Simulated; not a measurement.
Relaxed structures of C2H6BN, singlet (PBE0-D4/def2-TZVP; forces vanish, vibrations not checked; lower isomers may exist, and structures with a doubtful reference or unclear bonds are left out; Å). Computed with an electronic-structure code (basis: def2-TZVPP); correlated methods freeze the cores.

(1) Rank them by CCSD(T) energy, lowest first, and give each one's height above the lowest. Links in brackets join atoms within 1.22 times the sum of their covalent radii (1.1 for two metals). (Judge from chemistry; the value comes from the calculation.)
A.
C₂H₆BN ([CH3][B]1[CH2][NH]1)
```
10
angstrom
B 0.0733 -0.0686 0.0109
C -0.7317 1.0115 -0.7857
C 0.3752 -0.9195 1.2686
N 0.4135 0.2241 -1.2594
H -0.5623 2.0784 -0.6373
H -1.6981 0.7881 -1.2388
H -0.5068 -1.5021 1.5513
H 1.2141 -1.6047 1.1334
H 0.5934 -0.2683 2.1205
H 0.9254 0.1754 -2.1197
```
B.
C₂H₆BN ([BH2][C]([CH3])[NH])
```
10
angstrom
B -0.8570 1.0272 -0.5283
C 0.2383 -0.0151 -0.1825
C 0.2992 -0.8283 1.0648
N 1.0286 -0.2917 -1.1522
H -0.5402 2.1074 -0.9303
H -2.0106 0.7084 -0.5127
H -0.6634 -1.3140 1.2499
H 1.0849 -1.5815 0.9906
H 0.4970 -0.1842 1.9273
H 0.9231 0.3719 -1.9266
```
C.
C₂H₆BN ([BH2][C]([CH2])[NH2])
```
10
angstrom
B -0.9601 0.9725 -0.4210
C 0.1427 -0.0810 -0.2142
C -0.0302 -0.9686 0.7901
N 1.2476 -0.0854 -1.0458
H -0.9426 1.7023 -1.3731
H -1.8540 1.0450 0.3668
H -0.8806 -0.8713 1.4493
H 0.6573 -1.7901 0.9784
H 1.8067 -0.9223 -1.0795
H 1.1349 0.3648 -1.9371
```
D.
C₂H₆BN ([BH3][C]1[CH2][NH]1)
```
10
angstrom
B 0.3288 -0.9762 1.1596
C 0.0036 -0.1834 -0.1046
C -0.7627 0.9314 -0.7537
N 0.3932 0.2285 -1.2534
H -0.6252 1.9319 -0.3522
H -1.7061 0.7317 -1.2513
H -0.6739 -1.3450 1.7237
H 1.2262 -1.7680 1.0074
H 0.7095 0.0402 1.7631
H 1.2061 0.2901 -1.8457
```

No T1 diagnostic of these runs exceeds 0.017. The restricted Hartree–Fock reference is unstable towards an unrestricted one at one or more of these structures.

## Answers

(1) By the calculation: A (0.000 eV), C (0.749 eV), B (0.894 eV), D (2.715 eV). Heights count from the lowest.

For scale, one of the runs: CCSD(T)/def2-TZVPP, 208 basis functions, launched by `dft run in.yaml --threads 2 --pin off --events-out ev --progress --plain --max-ram 4352MiB`. Time: 74 s of wall clock on 2 CPU threads of an Arm Neoverse V2; the host was shared. Peak host memory: 2.9 GiB.
